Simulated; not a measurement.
Q: Neutral roentgenium, configuration [Rn] 5f14 6d10 7s1 (a chosen configuration; the ground configuration is not known). Method: Dirac Kohn-Sham, LDA (Slater exchange, Perdew-Wang correlation), spin-unpolarised, spherical densities, finite nucleus; Fermi nuclear charge, rms radius 6.05 fm (estimated from 0.836 A^(1/3) + 0.57 fm); computed with a radial shooting solver on a logarithmic mesh with Libxc functionals. Some entries of the table are withheld. Estimate them.

orbital,occ.,eigenvalue (eV),<r> (bohr)
1s1/2,2,-186579.9,0.01000
2s1/2,2,-37729.62,0.04102
2p1/2,2,-36779.60,(1)
2p3/2,4,-26492.05,(2)
3s1/2,2,(3),0.1086
3p1/2,2,-9600.371,(4)
3p3/2,4,-7119.593,(5)
3d3/2,4,-6367.568,0.1056
3d5/2,6,-5938.202,0.1121
4s1/2,2,-2852.746,0.2331
4p1/2,2,(6),0.2285
4p3/2,4,(7),0.2717
4d3/2,4,-1552.763,0.2631
4d5/2,6,-1437.877,0.2747
4f5/2,6,-959.1801,0.2540
4f7/2,8,-925.5130,0.2594
5s1/2,2,-727.1200,0.4619
5p1/2,2,-623.6940,0.4695
5p3/2,4,-422.9657,0.5553
5d3/2,4,-271.6008,0.5888
5d5/2,6,-243.0452,0.6148
6s1/2,2,-125.2123,0.9540
6p1/2,2,-88.6187,1.022
5f5/2,6,(8),0.7235
5f7/2,8,(9),0.7414
6p3/2,4,-48.4390,1.266
7s1/2,1,-8.6679,2.572
6d3/2,4,-8.4329,1.760
6d5/2,6,-5.6842,1.943

A: 
(1) 2p1/2 <r> (bohr): 0.03188
(2) 2p3/2 <r> (bohr): 0.04509
(3) 3s1/2 eigenvalue (eV): -10072.75
(4) 3p1/2 <r> (bohr): 0.1004
(5) 3p3/2 <r> (bohr): 0.1239
(6) 4p1/2 eigenvalue (eV): -2620.897
(7) 4p3/2 eigenvalue (eV): -1916.962
(8) 5f5/2 eigenvalue (eV): -65.6856
(9) 5f7/2 eigenvalue (eV): -59.8480

The calculation behind this needed 0.17 s of wall time on one thread (processor not recorded).
